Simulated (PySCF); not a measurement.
## Heteronuclear NMR

Molfile (atoms numbered from 1):
```
C3H11ClSi3
     RDKit          3D

 18 17  0  0  0  0  0  0  0  0999 V2000
   -1.5124   -2.0870   -0.4151 C   0  0  0  0  0  0  0  0  0  0  0  0
   -1.5191   -0.8001   -0.0931 C   0  0  0  0  0  0  0  0  0  0  0  0
   -2.6361    0.1041   -0.5225 C   0  0  0  0  0  0  0  0  0  0  0  0
   -0.1144    0.0352    0.8644 Si  0  0  1  0  0  4  0  0  0  0  0  0
    1.0958   -1.4249    1.6357 Cl  0  0  0  0  0  0  0  0  0  0  0  0
    1.1630    1.4264   -0.4947 Si  0  0  0  0  0  4  0  0  0  0  0  0
    3.2294    0.6116   -1.1640 Si  0  0  0  0  0  4  0  0  0  0  0  0
   -2.3103   -2.5427   -0.9827 H   0  0  0  0  0  0  0  0  0  0  0  0
   -0.7137   -2.7446   -0.1156 H   0  0  0  0  0  0  0  0  0  0  0  0
   -3.0986    0.5692    0.3465 H   0  0  0  0  0  0  0  0  0  0  0  0
   -3.3983   -0.4418   -1.0742 H   0  0  0  0  0  0  0  0  0  0  0  0
   -2.2509    0.9042   -1.1534 H   0  0  0  0  0  0  0  0  0  0  0  0
   -0.7313    0.6488    2.0504 H   0  0  0  0  0  0  0  0  0  0  0  0
    1.3085    2.7197    0.1965 H   0  0  0  0  0  0  0  0  0  0  0  0
    0.3319    1.7786   -1.6612 H   0  0  0  0  0  0  0  0  0  0  0  0
    4.2032    0.6507   -0.0705 H   0  0  0  0  0  0  0  0  0  0  0  0
    3.1332   -0.7780   -1.6168 H   0  0  0  0  0  0  0  0  0  0  0  0
    3.8114    1.3769   -2.2709 H   0  0  0  0  0  0  0  0  0  0  0  0
  1  2  2  0
  2  3  1  0
  2  4  1  0
  4  5  1  0
  4  6  1  0
  6  7  1  0
  1  8  1  0
  1  9  1  0
  3 10  1  0
  3 11  1  0
  3 12  1  0
  4 13  1  1
  6 14  1  0
  6 15  1  0
  7 16  1  0
  7 17  1  0
  7 18  1  0
M  END
```

One conformer, no solvent model, equivalent nuclei averaged, relativity neglected. Structure optimised with GFN2-xTB; shielding tensors at PBE0/pcSseg-1 (GIAO); PySCF.

Q: What are the ²⁹Si shifts?

A: 
| atoms | environment | σ (ppm) | δ (ppm) |
| --- | --- | --- | --- |
| Si4 | silicon bonded to C, Cl, Si, H | 356.6 | -13.1 |
| Si7 | silicon bonded to Si, 3 H | 466.0 | -103.1 |
| Si6 | silicon bonded to 2 Si, 2 H | 473.2 | -109.0 |

Shieldings were converted by a linear fit to measured shifts: ²⁹Si: δ = 279.94 − 0.822σ (rms 8.9 ppm, 72 shifts, 25.8 ppm with the 6 outliers that the fit left out vs TMS, solution or neat liquid). A few per cent of atoms miss by over 2 rms, more outside the fitted compound classes.

On a 300 MHz spectrometer ²⁹Si resonates near 59.6 MHz, so 1 ppm is 59.6 Hz.

Time and hardware: the PBE0/pcSseg-1 NMR shielding run behind this (18 atoms in its input) took 85 s on one thread of Arm Neoverse N1, with a peak memory of 0.89 GiB. The host was shared, so the time is rough.
